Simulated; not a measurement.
`[SiH3][O][ZnH]` + `N=CO` → `O/C=[N]/[ZnH]` + silanol at 400 K and 1 bar (ligand exchange at a Zn–O bond).

Program: an electronic-structure code. Geometries: PBE0-D4/def2-TZVP. ΔE: electronic, gas phase. CBS: MP2 limit from def2 TZ/QZ plus the TZ coupled-cluster correction, frozen cores. This one scheme is used for every species. Scalar relativity is left out up to krypton. Each species was taken in one conformer, which may not be the lowest.

```json
{"species": "`[SiH3][O][ZnH]`", "CCSD(T)/CBS energy (Eh)": "-2145.08513", "H − E (kJ/mol)": "119.0", "S (J/(mol·K))": "357.0"}
{"species": "`N=CO`", "CCSD(T)/CBS energy (Eh)": "-169.71775", "H − E (kJ/mol)": "138.6", "S (J/(mol·K))": "266.1"}
{"species": "`O/C=[N]/[ZnH]`", "CCSD(T)/CBS energy (Eh)": "-1948.09320", "H − E (kJ/mol)": "135.1", "S (J/(mol·K))": "332.5"}
{"species": "`O[SiH3]`", "CCSD(T)/CBS energy (Eh)": "-366.69042", "H − E (kJ/mol)": "120.0", "S (J/(mol·K))": "276.4"}
```

H − E and S are ideal-gas, rigid-rotor, harmonic terms from PBE0-D4/def2-TZVP, for one conformer and one mirror image of each species. 1 Eh = 2625.50 kJ/mol, R = 8.31446 J/(mol·K).

Question: By hand: ΔE, ΔH, ΔS and ΔG.

Answer: ΔE = (-1948.09320) + (-366.69042) − (-2145.08513) − (-169.71775) = 0.01926 Eh = 50.6 kJ/mol. Δ(H − E) = 135.1 + 120.0 − 119.0 − 138.6 = -2.5, so ΔH = 48.1 kJ/mol. ΔS = 332.5 + 276.4 − 357.0 − 266.1 = -14.2 J/(mol·K). ΔG = 48.1 − 400 × (-14.2)/1000 = 53.8 kJ/mol.

Question: By hand: the equilibrium constant, and the temperature at which ΔG would vanish if ΔH and ΔS stayed fixed.

Answer: log₁₀ K = −ΔG/(RT ln 10) = -7.0. ΔH and −TΔS have one sign here, so there is no such temperature.

The number of gas molecules stays the same, so ΔS is small and ΔH decides. A doubt of 5 kJ/mol in ΔE shifts log₁₀ K by 0.7 here. Other conformers and mirror images would add mixing entropy, several J/(mol·K) or more a flexible species. Modes under 60 cm⁻¹, often nearly free rotors, make the harmonic entropy too high. These are equilibria of isolated gas molecules and say nothing of rates. Largest T1 diagnostic: 0.017 (customary marks: 0.02 for closed shells, 0.045 for open ones).

Wall-clock times of runs on species here (6 to 7 atoms): PBE0-D4/def2-TZVP relaxation (4 runs), 6 to 27 s each; PBE0-D4/def2-TZVP vibrational analysis (4 runs), 22 to 69 s each. They ran on 2 to 4 threads of Arm Neoverse V2 or Intel Xeon 6975P-C (where recorded). Some hosts were shared, so the times are rough. The program was a development build.
